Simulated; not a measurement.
Sn45+, configuration 1s1.5 2s2 2p1 3s0.5 (fractional occupations, a model configuration). Method: Dirac Kohn-Sham, LDA (Slater exchange, Perdew-Wang correlation), spin-unpolarised, spherical densities, finite nucleus; open shells fill j = l - 1/2 first; Fermi nuclear charge, rms radius 4.6519 fm; computed with a radial shooting solver on a logarithmic mesh with Libxc functionals.

Normalised radial functions P(r) = r R(r) (large component), r in bohr:

r	2p1/2
0.002131	0.0370
0.002935	0.0582
0.004074	0.0944
0.00561	0.1532
0.007726	0.2498
0.01064	0.4061
0.01477	0.6587
0.02034	1.0277
0.02801	1.5353
0.03889	2.1662
0.05355	2.7589
0.07375	3.0846
0.1016	2.8778
0.141	2.0663
0.1942	1.0534
0.2674	0.3333
0.3712	0.0517
0.5111	0.0033
0.7039	0.0001

2p1/2: eigenvalue -7778.5 eV, 0 radial nodes, <r> = 0.0982 bohr, 90 % of the charge inside 0.159 bohr.

Time and hardware: the run behind this took 0.04 s of wall time on one thread (processor not recorded).
